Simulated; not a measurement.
Reactions of AlFH₄OSi (`O[SiH](F)[AlH2]`).

Gas-phase electronic energies from the program, PBE0-D4/def2-TZVP geometries. CBS: MP2 limit from def2 TZ/QZ plus the TZ coupled-cluster correction, frozen cores. This one scheme is used for every species, atoms too. Functionals use def2-TZVPP. No spin–orbit coupling; open shells (•) take unrestricted orbitals. Spin–orbit coupling would lower the free atoms: a little for Al, F, O, Si. Elements past krypton have def2 core potentials. Bonds to I are less sure, by a few kJ/mol each and by 10 to 20 or more in all where they break to atoms, as the def2 sets lack core-valence functions. Each species was taken in one conformer, which may not be the lowest.

```json
{"reaction": "`O[SiH](F)[AlH2]` + `O[SiH](O)S` → `O[SiH](O)S[SiH](O)F` + `[AlH3]`", "CCSD(T)/CBS(def2) (eV)": "-1.01"}
{"reaction": "`O[SiH](F)[AlH2]` → `O[SiH2][AlH][F]`", "CCSD(T)/CBS(def2) (eV)": "-0.43"}
{"reaction": "`O[SiH](F)[AlH2]` + `N[SiH2]F` → `O[SiH](F)N[SiH2]F` + `[AlH3]`", "CCSD(T)/CBS(def2) (eV)": "?"}
{"reaction": "`O[SiH](F)[AlH2]` + `N=C(N)O` → `N=C(O)[NH][AlH2]` + `O[SiH2]F`", "CCSD(T)/CBS(def2) (eV)": "-1.34"}
{"reaction": "`O[SiH](F)[AlH2]` → `[AlH3]` + `O[Si]F`", "CCSD(T)/CBS(def2) (eV)": "1.27"}
{"reaction": "`O[SiH](F)[AlH2]` + `BO` → `OB[SiH](F)[AlH2]` + H₂O", "CCSD(T)/CBS(def2) (eV)": "?"}
{"reaction": "`O[SiH](F)[AlH2]` → Al• + F• + 4 H• + O• + Si•", "CCSD(T)/CBS(def2) (eV)": "27.15"}
{"reaction": "`O[SiH](F)[AlH2]` + `[SiH3][SiH2]I` → `O[SiH](F)[SiH2]I` + `[AlH2][SiH3]`", "CCSD(T)/CBS(def2) (eV)": "-0.10"}
{"reaction": "`O[SiH](F)[AlH2]` + `CSB(O)CF` → `O[SiH]([AlH2])CF` + `CSB(O)F`", "CCSD(T)/CBS(def2) (eV)": "0.30"}
{"reaction": "`O[SiH](F)[AlH2]` + H–F → `[F][AlH2]` + `O[SiH2]F`", "CCSD(T)/CBS(def2) (eV)": "?"}
```

Question: Fill in the missing values. (An estimate is asked.)

Answer: the program gave: `O[SiH](F)[AlH2]` + `N[SiH2]F` → `O[SiH](F)N[SiH2]F` + `[AlH3]`: -0.97 eV; `O[SiH](F)[AlH2]` + `BO` → `OB[SiH](F)[AlH2]` + H₂O: +1.30 eV; `O[SiH](F)[AlH2]` + H–F → `[F][AlH2]` + `O[SiH2]F`: -2.13 eV.

Largest T1 diagnostic: 0.018, for Al•.

Wall-clock times of runs on species here (2 to 12 atoms): PBE0-D4/def2-TZVPP single point (22 runs), 0.15 to 6 s each on 2 to 4 threads, plus one NVIDIA H100 GPU for 2 of the runs; PBE0-D4/def2-TZVP vibrational analysis (17 runs), 0.8 s to 6.1 min each on 2 to 4 threads. They ran on various AMD EPYC, Arm Neoverse and Intel Xeon processors (where recorded). Some hosts and some GPUs were shared, so the times are rough. The program was a development build.
